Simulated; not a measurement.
BeF2, charge +2, triplet, geometry from GFN2-xTB of the parent state (such geometries of metal compounds can be far from the true shape) (a state made from the parent by changing its charge; the spin is typed, not shown lowest); CAM-B3LYP/6-31G.

The program was given this input:
Input:
```yaml
crystal:
  periodic: [false, false, false]
  atoms:
    - {symbol: Be, position_ang: [-0.33931682, 0.41164761, -0.78551009]}
    - {symbol: F, position_ang: [1.03583286, -0.10883487, -0.24941508]}
    - {symbol: F, position_ang: [-0.88502539, -0.07411962, 0.59853068]}
basis:
  gaussian:
    orbitals: 6-31G
hamiltonian:
  xc: cam_b3lyp
total_charge: 2
magnetization: {spin_polarized: true, initial_magnetization: 2}
```

What the program printed (banner, timings and long lists left out):

```
Functional definition: CAM-B3LYP
277 factors; integrals over basis functions are off by at most 2.4e-4 eV
123 factors; integrals over basis functions are off by at most 3.4e-5 eV
mean field evaluation 1: about -5789.5937 eV, gradient 5.2e1 eV
mean field evaluation 2: about -5790.6229 eV, gradient 5.2e1 eV
mean field evaluation 4: about -5798.6666 eV, gradient 7.7e-1 eV
mean field evaluation 8: about -5798.7234 eV, gradient 4.4e-2 eV
mean field evaluation 16: about -5798.7236 eV, gradient 1.8e-4 eV
mean field evaluation 32: about -5799.5261 eV, gradient 4.7e-5 eV
mean field evaluation 64: about -5799.5261 eV, gradient 6.6e-3 eV
mean field -5799.52610038 eV, -213.1286531289 hartree, gradient 1.6e-6 eV, S^2 2.003797; 6 other end points of the search recorded, 0 dependent functions left out
reference -5799.52617435 eV, -213.1286558473 hartree; 11, 9 occupied and 16, 18 virtual orbitals, 277 factors
Total energy: -5799.52617435 eV, -213.1286558473 hartree
```
